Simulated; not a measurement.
Values are calculated unless marked as measured or tabulated.
All-electron atom: No VI in [Rn] 5f11. Level of theory: non-relativistic Kohn-Sham, PBE, spin-polarised, spherical densities, point nucleus; open shells are filled with parallel spins first (spin-orbit coupling, left out, can overturn this in heavy ions); relativity is left out, which matters for an element this heavy (a radial shooting solver on a logarithmic mesh with Libxc functionals).

Radial electron density D(r) = 4 pi r^2 rho(r):

| r (bohr) | D(r) (e/bohr) | spin D(r) |
|---|---|---|
| 0.001019 | 8.141 | -6.21e-07 |
| 0.001359 | 13.51 | -0.00000103 |
| 0.001827 | 22.20 | -0.00000170 |
| 0.002436 | 34.89 | -0.00000270 |
| 0.003275 | 53.18 | -0.00000418 |
| 0.004368 | 75.82 | -0.00000617 |
| 0.005873 | 101.3 | -0.00000902 |
| 0.007834 | 122.4 | -0.0000134 |
| 0.01045 | 132.7 | -0.0000230 |
| 0.01405 | 129.7 | -0.0000505 |
| 0.01874 | 124.2 | -0.000126 |
| 0.02519 | 137.1 | -0.000295 |
| 0.0336 | 171.1 | -0.000293 |
| 0.04481 | 193.4 | 0.00248 |
| 0.06024 | 178.4 | 0.0231 |
| 0.08035 | 170.2 | 0.113 |
| 0.108 | 191.9 | 0.392 |
| 0.1441 | 169.1 | 0.893 |
| 0.1922 | 134.4 | 1.24 |
| 0.2584 | 149.1 | 0.724 |
| 0.3446 | 104.7 | -0.0140 |
| 0.4633 | 53.85 | 1.14 |
| 0.618 | 56.57 | 3.55 |
| 0.8308 | 38.32 | 3.97 |
| 1.108 | 19.33 | 2.28 |
| 1.478 | 10.66 | 0.697 |
| 1.987 | 3.534 | 0.0732 |
| 2.65 | 0.5023 | -0.00361 |
| 3.563 | 0.02089 | -0.000661 |
| 4.752 | 0.0002082 | -0.0000116 |

D(r) has 5 maxima, at r = 0.0111, 0.0459, 0.113, 0.258, 0.608 bohr, and minima at 0.0187, 0.0742, 0.194, 0.490 bohr, inside which lie 1.90, 11.40, 31.41, 62.01 electrons.

Time and hardware: the run behind this took 0.25 s of wall time on one thread (processor not recorded).
